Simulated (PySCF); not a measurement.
This PySCF input asks for the NMR shieldings of `[SiH2](CBC)[SiH2]Br`, C2H10BBrSi2; the geometry comes from GFN2-xTB.

```python
import basis_set_exchange as bse
import numpy as np
from pyscf import gto, dft
from pyscf.prop import nmr

atoms = """
C    -1.814983    1.070271    0.248977
B    -1.589354   -0.440182   -0.134748
C    -0.544258   -0.848169   -1.205787
Si    1.127833   -1.185476   -0.341702
Si    1.804264    0.694221    0.820317
Br    3.945708    0.430082    1.408168
H    -1.796047    1.227547    1.326942
H    -1.109244    1.763533   -0.205722
H    -2.811767    1.375868   -0.071129
H    -2.196539   -1.269691    0.432161
H    -0.798576   -1.766955   -1.731997
H    -0.363329   -0.077132   -1.956036
H     1.009710   -2.335465    0.566792
H     2.101462   -1.554983   -1.382841
H     1.855934    1.968781    0.103238
H     1.171587    0.956695    2.111957
"""
names = dict.fromkeys(["C", "B", "Si", "Br", "H"], "pcSseg-1")
basis = {el: gto.basis.parse(bse.get_basis(n, elements=[el], fmt="nwchem")) for el, n in names.items()}
mol = gto.M(atom=atoms, basis=basis, charge=0, verbose=0)
mf = dft.RKS(mol, xc="PBE0")
mf.grids.level = 2
mf.grids.alignment = dft.numint.BLKSIZE   # the property module wants whole blocks of grid points
mf.conv_tol = 1e-9
mf.kernel()

calc = nmr.RKS(mf)   # GIAO
C = mf.mo_coeff
Co = C[:, mf.mo_occ > 0]
resp = mf.gen_response(singlet=True, hermi=2)
def vind(x):   # induced exchange potential for any number of trial vectors
    d = np.einsum("pi,xij,qj->xpq", C, 2 * x.reshape(-1, C.shape[1], Co.shape[1]), Co, optimize=True)
    return np.einsum("xpq,pi,qj->xij", resp(d - d.transpose(0, 2, 1)), C, Co, optimize=True).ravel()
mo1, _ = nmr.rhf.solve_mo1(calc, with_cphf=vind)
sigma = calc.kernel(mo1)
for i, s in enumerate(sigma):   # ppm
    print("%2d %-2s %9.2f" % (i, mol.atom_pure_symbol(i), np.trace(s) / 3))
```

Question: What does it print?

Answer: 
```
 0 C     170.60
 1 B      15.61
 2 C     164.23
 3 Si    433.78
 4 Si    386.74
 5 Br   2890.38
 6 H      30.70
 7 H      30.97
 8 H      30.77
 9 H      24.15
10 H      29.80
11 H      30.30
12 H      27.62
13 H      27.40
14 H      26.27
15 H      26.50
```

These numbers come from an equivalent density-fitted implementation of the same equations, which agrees with the script to about 0.01 ppm for H and up to a few tenths of a ppm for heavy atoms, so last digits may differ.

Relativistic effects, spin–orbit coupling among them, are left out; they matter for Br and for the light atoms bonded to it.

Size and cost of the density-fitted run: 190 basis functions, 48 s wall time on 1 thread of an Arm Neoverse N1, shared host; peak memory 0.99 GiB.
